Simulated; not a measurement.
Reaction (formal exchange of groups at the In–Se bond): `C[Se][InH][Cl]` + GeH₄ → `[Cl][InH][GeH3]` + `C[SeH]`

Isolated molecules relaxed with PBE0-D4/def2-TZVP; ΔE leaves out vibrations. CCSD(T)/CBS is the MP2 limit (def2-TZVPP, def2-QZVPP) plus CCSD(T) − MP2 in def2-TZVPP, frozen cores. DFT in def2-TZVPP. B3LYP here is the variant with VWN-RPA as its local correlation; programs differ in this. def2 core potentials past Kr. For Ge, In, Se outer-core shells are correlated without core-valence functions, which leaves a few kJ/mol of doubt a bond. Scalar relativity is left out up to krypton. One conformer a species, not always the lowest.

`C[Se][InH][Cl]`:

Cartesian coordinates in Å:
```
C 0.895 0.907 0.772
Se -0.110 1.298 -0.868
In -1.196 -0.903 -1.192
Cl -0.570 -2.412 0.488
H 1.563 0.065 0.616
H 1.471 1.806 0.984
H 0.214 0.699 1.592
H -2.268 -1.459 -2.391
```

GeH₄:

Cartesian coordinates in Å:
```
Ge 0.000 0.000 0.000
H 0.055 -1.215 0.935
H -1.015 1.015 0.541
H -0.427 -0.452 -1.402
H 1.387 0.652 -0.073
```

`[Cl][InH][GeH3]`:

```xyz
7

Cl    1.648    0.952    2.373
In    0.029   -0.416    1.352
Ge   -0.223    0.149   -1.163
H    -0.664   -1.515    2.471
H    -0.644    1.619   -1.315
H     1.128   -0.050   -1.868
H    -1.274   -0.739   -1.850
```

`C[SeH]`:

Z-matrix (Å, degrees):
```
C
Se 1 1.949
H 1 1.088 2 110.6
H 1 1.087 2 110.6 3 -123.3
H 1 1.089 2 106.0 3 118.4
H 2 1.468 1 95.4 3 61.7
```

```
           level  ΔE (kJ/mol)  difference from CCSD(T)/CBS
     LDA (SPW92)         53.4                         -6.5
        B3LYP-D4         56.4                         -3.5
        BHLYP-D4         59.6                         -0.3
         ωB97M-V         55.3                         -4.6
            PBE0         51.7                         -8.2
     HF/def2-SVP         58.4                         -1.5
CCSD(T)/def2-SVP         58.2                         -1.7
  MP2/def2-QZVPP         63.4                          3.5
   MP2/CBS(def2)         64.4                          4.5
  CCSD/CBS(def2)         57.6                         -2.3
     CCSD(T)/CBS         59.9                            0
```

Largest T1 diagnostic among the species: 0.013.

The D4 term adds +5.7 kJ/mol with B3LYP and +3.1 kJ/mol with PBE0; it sums over pairs of atoms, weighted by their polarisabilities, and B3LYP, whose exchange is more repulsive, gets the larger term. From BLYP to BHLYP (50 % exact exchange), in def2-TZVPP and without D4, ΔE moves by +5.9 kJ/mol.

CCSD(T)/CBS has its own doubt, a few kJ/mol and more with outer-core shells, so smaller differences from it don't rank the levels.

Wall times of runs on species here (5 to 8 atoms): PBE0-D4/def2-TZVPP single point (4 runs), 0.7 to 4.2 s each; CCSD(T)/def2-SVP single point (4 runs), 0.55 to 9.5 s each; B97M-V/def2-TZVPP single point (4 runs), 2.3 to 12 s each; MP2/def2-QZVPP single point (2 runs), 9.5 to 21 s each; PBE0-D4/def2-TZVP relaxation (4 runs), 2.5 to 93 s each; PBE0-D4/def2-TZVP vibrational analysis (4 runs), 17 s to 2.7 min each. They ran on 2 to 4 threads of AMD EPYC 7R13 (where recorded). Some hosts were shared with other jobs. The program was a development build.
